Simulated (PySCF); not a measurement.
An unknown is described by computed data only.

Formula: C5H5NO.

| Item | Value |
| --- | --- |
| XPS | C1s 291.3, C1s 292.0, C1s 292.3, C1s 292.9, C1s 292.9, N1s 404.9, O1s 538.9 eV [ΔSCF SCAN, pcX-2 on the ionised atom, pcseg-1 elsewhere, spin-free X2C] |
| Dipole | 3.29 D [B3LYP/def2-SVPD] |
| Triplet | lowest triplet excitation (Tamm–Dancoff): 3.55 eV [TDA B3LYP/def2-SVPD] |
| Polarisability | 66.1 au [B3LYP/def2-SVPD] |
| Rotational structure | rotational constants A, B, C: 8.007, 1.857, 1.537 GHz [GFN2-xTB] |
| UV, first state | lowest singlet excitation: 4.78 eV (260 nm, f = 0.061) [TDDFT B3LYP/def2-SVPD] |

The electronic properties come from PySCF, for the isolated species, density fitting. Levels stand in brackets. Isolated species at its GFN2-xTB geometry, gas phase.

Question: Propose a structure and show how it fits.

Answer: Numbering: `[N:1]#[C:2][C:3]1=[CH:4][CH2:5][O:6][CH2:7]1`. Its formula, C5H5NO, gives 4 degrees of unsaturation: 1 ring and 3 π bonds in the structure found. The core levels belong to: C1s 291.3 eV, alkene CH carbon [C4]; C1s 292.0 eV, fully substituted alkene carbon [C3]; C1s 292.3 eV, nitrile carbon [C2]; C1s 292.9 eV, sp3 carbon bound to oxygen [C5]; C1s 292.9 eV, sp3 carbon bound to oxygen [C7]; N1s 404.9 eV, nitrile nitrogen [N1]; O1s 538.9 eV, cyclic ether oxygen [O6]. S1 is mainly HOMO→LUMO (weight 0.90); the largest Löwdin shares of the orbital it empties are 0.30 on the cyclic ether oxygen, 0.11 on the fully substituted alkene carbon, 0.11 on the alkene CH carbon and 0.10 on an sp3 carbon bound to oxygen, of the orbital it fills 0.31 on the alkene CH carbon, 0.22 on the fully substituted alkene carbon, 0.17 on the nitrile nitrogen and 0.13 on the nitrile carbon. The optimised geometry has point group Cs and is an asymmetric top. Structure: `N#CC1=CCOC1`. Computed isomers that give other values at the same levels: `Oc1ccncc1` (rotational constant A: 6.060 GHz; this holds for the one conformer computed); `Oc1cccnc1` (core binding energies: C1s 290.6, C1s 290.7, C1s 291.0, C1s 291.1, C1s 292.4, N1s 404.6, O1s 539.7 eV); `[O-][n+]1ccccc1` (rotational constant A: 6.009 GHz; this holds for the one conformer computed). The assignments are read from this structure; whether some other isomer fits the data as well wasn't checked.

Time and hardware: 5 timed runs behind this (inputs of 12 atoms) took 36 s to 2.5 min of wall time each (median 43 s), on one thread of Arm Neoverse N1 (where recorded). Among them: TDDFT B3LYP/def2-SVPD, 39 s. Some hosts were shared, so the times are rough.
